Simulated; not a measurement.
## Two-coordinate energy map

CH₃F₃Si (SMILES C[Si](F)(F)F), closed shell, PBE0-D4/def2-TZVP minimum:

| atom | x (Å) | y (Å) | z (Å) |
| --- | --- | --- | --- |
| C1 | -0.8053 | -0.1827 | 0.5240 |
| Si2 | 0.7028 | 0.1415 | -0.4564 |
| F3 | 1.9734 | -0.5472 | 0.1792 |
| F4 | 0.5694 | -0.4030 | -1.9324 |
| F5 | 1.0140 | 1.6860 | -0.5578 |
| H6 | -1.0022 | -1.2552 | 0.5795 |
| H7 | -0.6903 | 0.1999 | 1.5401 |
| H8 | -1.6698 | 0.3037 | 0.0679 |

Rows set the bond length Si2–F5 (Å; 1.579 at the minimum), columns the bond length C1–Si2 (Å; 1.828), set in this order; the parts move rigidly, in a bend the first-named atom's side turns in the plane, and in a torsion the whole end group turns. CCSD(T) energies count from the value at that structure, in kJ/mol. Basis: def2-TZVPP; cores frozen in the correlated methods.

```
Si2–F5 \ C1–Si2  1.645  1.735  1.868  2.022  2.193
          1.389  149.6  109.5   96.7      ?      ?
          1.525   56.7   18.1    6.9   33.5   87.0
          1.723   77.0   39.9   30.5   58.5      ?
          1.954  181.8  145.9  137.6  166.3  220.7
          2.210  313.1      ?  270.1  298.8  352.6
```

(1) Fill in the withheld cells. (An estimate is asked for; the value comes from the calculation.)

No T1 diagnostic of these runs exceeds 0.016.

## Answers

(1) By the calculation: (1.389, 2.022): 122.0; (1.389, 2.193): 174.4; (1.723, 2.193): 112.8; (2.210, 1.735): 277.9 kJ/mol. These count from the CCSD(T) energy at the PBE0-D4 minimum.

The same grid for a cheaper method: MP2 − CCSD(T), both counted from the minimum, in kJ/mol:
```json
{"Si2–F5 \\ C1–Si2": "1.389", "1.645": "1.2", "1.735": "1.7", "1.868": "2.6", "2.022": "3.9", "2.193": "5.8"}
{"Si2–F5 \\ C1–Si2": "1.525", "1.645": "-0.6", "1.735": "0.0", "1.868": "0.9", "2.022": "2.3", "2.193": "4.4"}
{"Si2–F5 \\ C1–Si2": "1.723", "1.645": "-2.9", "1.735": "-2.3", "1.868": "-1.3", "2.022": "0.2", "2.193": "2.5"}
{"Si2–F5 \\ C1–Si2": "1.954", "1.645": "-5.1", "1.735": "-4.4", "1.868": "-3.2", "2.022": "-1.5", "2.193": "1.1"}
{"Si2–F5 \\ C1–Si2": "2.210", "1.645": "-6.2", "1.735": "-5.4", "1.868": "-4.0", "2.022": "-2.0", "2.193": "0.9"}
```

For scale, one of the runs: CCSD(T)/def2-TZVPP, 208 basis functions (an equivalent command: `dft run in.yaml --threads 4`). Time: 71 s of wall clock on 4 CPU threads; the host was shared. Peak host memory: 3 GiB.
